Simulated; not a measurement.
Consider the redistribution: `CCB(S)O[SiH3]` + `N[SiH](N)[SiH3]` → `NB(S)O[SiH3]` + `CC[SiH](N)[SiH3]`.

Calculated with an electronic-structure code (gas phase, PBE0-D4/def2-TZVP geometries, no zero-point term in ΔE). CCSD(T)/CBS is the MP2 limit (def2-TZVPP, def2-QZVPP) plus CCSD(T) − MP2 in def2-TZVPP, frozen cores. Functionals use def2-TZVPP. Each species was taken in one conformer, which may not be the lowest.

```
  level  ΔE (eV)
 PBE-D4    -0.38
ωB97M-V    -0.36
```

**Question.** What does CCSD(T)/CBS give? (An estimate is asked.)

**Answer.** Computed: -0.33 eV. The listed levels differ from it by -0.05, -0.03 eV.

Largest T1 diagnostic among the species: 0.012.

CCSD(T)/CBS has its own doubt, a few kJ/mol and more with outer-core shells, so smaller differences from it don't rank the levels.

Wall-clock times of runs on species here: PBE0-D4/def2-TZVP vibrational analysis (3 runs), 53 s to 2.1 min each. They ran on 2 to 4 threads of AMD EPYC 7R13 (where recorded), plus one NVIDIA H100 GPU for 2 of the runs. Some shared hosts and GPUs; development build.
